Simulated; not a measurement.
```yaml
crystal:
  periodic: [false, false, false]
  atoms:
    - {symbol: Cu, position_ang: [1.034267, -0.570606, -0.845955]}
    - {symbol: O, position_ang: [0.209457, 0.585167, -2.127443]}
    - {symbol: C, position_ang: [0.871852, 1.776444, -2.580763]}
    - {symbol: C, position_ang: [2.140284, 1.336612, -3.324328]}
    - {symbol: C, position_ang: [-0.099214, 2.502148, -3.521837]}
    - {symbol: C, position_ang: [1.230464, 2.671145, -1.384545]}
    - {symbol: Cu, position_ang: [-1.108904, 0.654974, -0.742776]}
    - {symbol: O, position_ang: [-1.978841, 0.286221, 0.919853]}
    - {symbol: C, position_ang: [-3.301770, -0.275862, 0.950148]}
    - {symbol: C, position_ang: [-4.265801, 0.806158, 0.445764]}
    - {symbol: C, position_ang: [-3.366260, -1.519073, 0.050488]}
    - {symbol: C, position_ang: [-3.599666, -0.649451, 2.408422]}
    - {symbol: Cu, position_ang: [-0.444451, -0.839484, 1.112585]}
    - {symbol: O, position_ang: [1.201866, -1.709768, 0.682065]}
    - {symbol: C, position_ang: [2.341818, -1.628776, 1.551246]}
    - {symbol: C, position_ang: [3.496207, -2.356652, 0.848960]}
    - {symbol: C, position_ang: [1.964922, -2.326203, 2.865354]}
    - {symbol: C, position_ang: [2.707732, -0.158820, 1.805706]}
    - {symbol: H, position_ang: [2.804122, 0.779171, -2.628955]}
    - {symbol: H, position_ang: [1.877954, 0.660759, -4.162246]}
    - {symbol: H, position_ang: [2.704662, 2.201295, -3.728504]}
    - {symbol: H, position_ang: [0.344464, 3.430615, -3.934819]}
    - {symbol: H, position_ang: [-0.383408, 1.839342, -4.362885]}
    - {symbol: H, position_ang: [-1.023592, 2.771551, -2.969334]}
    - {symbol: H, position_ang: [0.307653, 2.950047, -0.830850]}
    - {symbol: H, position_ang: [1.742278, 3.604509, -1.697952]}
    - {symbol: H, position_ang: [1.896597, 2.126200, -0.682881]}
    - {symbol: H, position_ang: [-4.185504, 1.714125, 1.075687]}
    - {symbol: H, position_ang: [-5.318604, 0.458367, 0.456120]}
    - {symbol: H, position_ang: [-3.999918, 1.085818, -0.595843]}
    - {symbol: H, position_ang: [-2.635860, -2.279955, 0.401320]}
    - {symbol: H, position_ang: [-3.102699, -1.247707, -0.994278]}
    - {symbol: H, position_ang: [-4.374817, -1.981731, 0.046569]}
    - {symbol: H, position_ang: [-4.615112, -1.079231, 2.524890]}
    - {symbol: H, position_ang: [-3.515650, 0.244652, 3.057357]}
    - {symbol: H, position_ang: [-2.859582, -1.399376, 2.759414]}
    - {symbol: H, position_ang: [4.420223, -2.351651, 1.461817]}
    - {symbol: H, position_ang: [3.715656, -1.861045, -0.119910]}
    - {symbol: H, position_ang: [3.214371, -3.407342, 0.639174]}
    - {symbol: H, position_ang: [1.660423, -3.373151, 2.668072]}
    - {symbol: H, position_ang: [2.806649, -2.331183, 3.587142]}
    - {symbol: H, position_ang: [1.105325, -1.800543, 3.333693]}
    - {symbol: H, position_ang: [2.955236, 0.339273, 0.843177]}
    - {symbol: H, position_ang: [1.845734, 0.377254, 2.256802]}
    - {symbol: H, position_ang: [3.579440, -0.054256, 2.484263]}
basis:
  gaussian: {orbitals: def2-mTZVPP, fitting: {mean_field: def2-universal-jkfit}}
hamiltonian: {xc: {name: PBE0-DH}}
scf: {omitted_lower_state_checks: [starts]}
output: {forces: true}
```

```sh
$ dft run in.yaml --threads 2 --pin off --events-out ev --progress --plain --max-ram 32768MiB --backend cuda --devices 0, --max-vram 18GiB
```

Output, abridged:

```
Functional definition: PBE0-DH
2409 factors; integrals over basis functions are off by at most 8.7e-1 eV
mean field evaluation 1: about -152866.2226 eV, gradient 1.3e2 eV
mean field evaluation 2: about -152866.2284 eV, gradient 1.3e2 eV
mean field evaluation 4: about -152888.2792 eV, gradient 5.4e1 eV
mean field evaluation 8: about -152892.5190 eV, gradient 5.4e-1 eV
mean field evaluation 16: about -152892.5206 eV, gradient 8.5e-4 eV
mean field -152892.52058582 eV, -5618.6964972563 hartree, gradient 1.1e-6 eV, S^2 0.000000; 0 other end points of the search recorded, 0 dependent functions left out
30 core orbitals not correlated: weight in the atoms' cores, before any rotation towards them, 1.000 or more for the frozen orbitals, at most 0.000 for the correlated occupied ones
reference -152892.52062696 eV, -5618.6964987681 hartree; 75, 75 occupied and 429, 429 virtual orbitals, 2409 factors
second order -141.54374906 eV of doubles, -0.00000000 eV of singles
Total energy: -152910.21359559 eV, -5619.3467033726 hartree
Atom 0 force     0.248779    -0.131534    -0.194960 eV/Å
Atom 1 force     0.247738     0.455640     0.142427 eV/Å
Atom 2 force    -0.123370    -0.223256     0.060831 eV/Å
Atom 3 force     0.140392    -0.061282    -0.078982 eV/Å
Atom 4 force    -0.119252     0.071750    -0.101417 eV/Å
Atom 5 force     0.004596     0.080861     0.136714 eV/Å
Atom 6 force    -0.209958     0.191796    -0.136458 eV/Å
Atom 7 force    -0.322367    -0.378442    -0.178336 eV/Å
Atom 8 force     0.245547     0.120567     0.005807 eV/Å
Atom 9 force    -0.097326     0.129070    -0.061523 eV/Å
Atom 10 force     0.022277    -0.122630    -0.093850 eV/Å
Atom 11 force    -0.018063    -0.039623     0.165693 eV/Å
Atom 12 force    -0.071627    -0.132606     0.281464 eV/Å
Atom 13 force     0.321772     0.315837     0.283090 eV/Å
Atom 14 force    -0.207425    -0.038216    -0.153357 eV/Å
Atom 15 force     0.120980    -0.080774    -0.092923 eV/Å
Atom 16 force    -0.053847    -0.077990     0.142178 eV/Å
Atom 17 force     0.013367     0.152710     0.007698 eV/Å
Atom 18 force    -0.358605     0.347142    -0.408528 eV/Å
Atom 19 force     0.124989     0.399509     0.492540 eV/Å
Atom 20 force    -0.334779    -0.474265     0.242034 eV/Å
Atom 21 force    -0.231145    -0.527585     0.246860 eV/Å
Atom 22 force     0.186328     0.368720     0.496575 eV/Å
Atom 23 force     0.541272    -0.135091    -0.320636 eV/Å
Atom 24 force     0.533864    -0.136184    -0.326978 eV/Å
Atom 25 force    -0.297671    -0.548913     0.148061 eV/Å
Atom 26 force    -0.360263     0.313615    -0.416450 eV/Å
Atom 27 force    -0.032017    -0.543196    -0.346793 eV/Å
Atom 28 force     0.603736     0.174756     0.000442 eV/Å
Atom 29 force    -0.180087    -0.174056     0.593985 eV/Å
Atom 30 force    -0.436881     0.425268    -0.195826 eV/Å
Atom 31 force    -0.172852    -0.153559     0.594090 eV/Å
Atom 32 force     0.570332     0.290805     0.022897 eV/Å
Atom 33 force     0.571267     0.243323    -0.089969 eV/Å
Atom 34 force    -0.048713    -0.504021    -0.400755 eV/Å
Atom 35 force    -0.450478     0.415766    -0.201444 eV/Å
Atom 36 force    -0.532974     0.011665    -0.328177 eV/Å
Atom 37 force    -0.107665    -0.280871     0.570252 eV/Å
Atom 38 force     0.142822     0.615137     0.138356 eV/Å
Atom 39 force     0.188517     0.611097     0.088622 eV/Å
Atom 40 force    -0.464630     0.017064    -0.423194 eV/Å
Atom 41 force     0.517610    -0.293882    -0.247761 eV/Å
Atom 42 force    -0.113760    -0.286349     0.563008 eV/Å
Atom 43 force     0.500244    -0.314572    -0.235204 eV/Å
Atom 44 force    -0.500674    -0.093202    -0.390101 eV/Å
Dipole moment:     0.081892     0.128298     0.087235 e Å
Checks for a lower state left out: starts
```

Hardware: 2 threads of AMD EPYC 7R13 on a shared host and a share (18 GiB) of an NVIDIA H100 80GB HBM3. Wall time 22 s, peak host memory 4.5 GiB.

Correlated methods freeze 30 core orbitals.
